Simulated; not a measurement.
Neutral gold, 79 electrons, occupied as [Xe] 4f14 5d10 6s1. Method: Dirac Kohn-Sham, revPBE, spin-unpolarised, spherical densities, finite nucleus; Fermi nuclear charge, rms radius 5.4371 fm; computed with a radial shooting solver on a logarithmic mesh with Libxc functionals.

Unscreened Slater integrals over Kohn-Sham orbitals (cm^-1). Large and small components are both included. Empty in this configuration: 6p1/2.

F0(6s1/2,6s1/2): 69206
F0(6s1/2,5d5/2): 82863
G2(6s1/2,5d5/2): 20987
F0(6s1/2,5d3/2): 83731
G2(6s1/2,5d3/2): 19063
F0(6s1/2,5p3/2): 87866
G1(6s1/2,5p3/2): 6079.4
F0(6s1/2,6p1/2): 52368
G1(6s1/2,6p1/2): 29086
F0(5d5/2,5d5/2): 121350
F2(5d5/2,5d5/2): 60918
F4(5d5/2,5d5/2): 39719
F0(5d5/2,5d3/2): 124390
F2(5d5/2,5d3/2): 62580
G2(5d5/2,5d3/2): 62480
G4(5d5/2,5d3/2): 40819
F0(5d5/2,5p3/2): 142430
F2(5d5/2,5p3/2): 68315
G1(5d5/2,5p3/2): 81695
G3(5d5/2,5p3/2): 50209
F0(5d5/2,6p1/2): 57303
G3(5d5/2,6p1/2): 6498.0
F0(5d3/2,5d3/2): 127660
F2(5d3/2,5d3/2): 64521
F0(5d3/2,5p3/2): 147270
F2(5d3/2,5p3/2): 72234
G1(5d3/2,5p3/2): 88151
G3(5d3/2,5p3/2): 54221
F0(5d3/2,6p1/2): 57598
G1(5d3/2,6p1/2): 8077.9
F0(5p3/2,5p3/2): 178930
F2(5p3/2,5p3/2): 96183
F0(5p3/2,6p1/2): 58918
G2(5p3/2,6p1/2): 1724.4
F0(6p1/2,6p1/2): 43608

The calculation behind this needed 0.17 s of wall time on one thread of Arm Neoverse V2. The host was shared with other jobs, which can slow a run.
